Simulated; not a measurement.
Reactions of C$_{2}$H$_{7}$FOSi (`CO[SiH2]CF`).

Gas-phase electronic energies from the program, PBE0-D4/def2-TZVP geometries. CCSD(T)/CBS is the MP2 limit (def2-TZVPP, def2-QZVPP) plus CCSD(T) − MP2 in def2-TZVPP, frozen cores. This one scheme is used for every species. DFT in def2-TZVPP. Elements past krypton have def2 core potentials. For Br, I, Sn outer-core shells are correlated without core-valence functions, which leaves a few kJ/mol of doubt a bond. Scalar relativity is left out up to krypton. Each species was taken in one conformer, which may not be the lowest.

```
                                                                       reaction  HF/CBS(def2) (eV)  ωB97X-V (eV)  PBE-D4 (eV)  CCSD(T)/CBS(def2) (eV)
                        `CO[SiH2]CF` + `N[SiH2]CF` → `CO[SiH2][SiH2]N` + `FCCF`               0.01         -0.02        -0.11                    0.00
                             `CO[SiH2]CF` + silanol → `FC[SiH2]O[SiH3]` + CH₃OH              -0.25         -0.17        -0.15                   -0.19
                                      `CO[SiH2]CF` + HBr → `FC[SiH2]Br` + CH₃OH               0.03         -0.01        -0.09                   -0.04
              `CO[SiH2]CF` + `[SiH3]S[SiH2]S` → `CO[SiH2]S[SiH3]` + `FC[SiH2]S`              -0.09         -0.09        -0.08                   -0.08
                          `CO[SiH2]CF` + `[SiH3]CS` → `FCSC[SiH3]` + `CO[SiH3]`               0.22          0.17         0.13                    0.17
                                  `CO[SiH2]CF` + `BCCI` → `FC[SiH2]CI` + `BCOC`               1.50          1.32         1.23                    1.38
                `CO[SiH2]CF` + `B[SiH2][SiH3]` → `B[SiH2]CF` + `CO[SiH2][SiH3]`               0.16          0.22         0.26                    0.24
                            `CO[SiH2]CF` + fluoromethane → `FC[SiH2]CF` + CH₃OH               1.35          1.15         1.03                    1.17
                `CO[SiH2]CF` + `B[CH2][SnH2][F]` → `FC[SiH2][SnH2][F]` + `BCOC`               1.75          1.66         1.52                    1.81
`CO[SiH2]CF` + `[BH2][AlH][CH2][SiH3]` → `FC[SiH2][SiH3]` + `[BH2][AlH][CH2]OC`               2.66          2.09         1.62                    2.19
```

Largest T1 diagnostic: 0.014, for `[BH2][AlH][CH2]OC`.

Wall times of runs on species here (2 to 14 atoms): PBE-D4/def2-TZVPP single point (28 runs), 0.55 to 4.4 s each on 2 to 4 threads; wB97X-V/def2-TZVPP single point (28 runs), 1.1 to 16 s each on 2 to 4 threads; PBE0-D4/def2-TZVP relaxation (28 runs), 2.5 to 66 s each on 2 to 4 threads, plus one NVIDIA H100 GPU for 2 of the runs; PBE0-D4/def2-TZVP vibrational analysis (17 runs), 3.5 s to 3.7 min each on 2 to 4 threads. They ran on various AMD EPYC, Arm Neoverse and Intel Xeon processors (where recorded). Some hosts and some GPUs were shared, so the times are rough. The program was a development build.
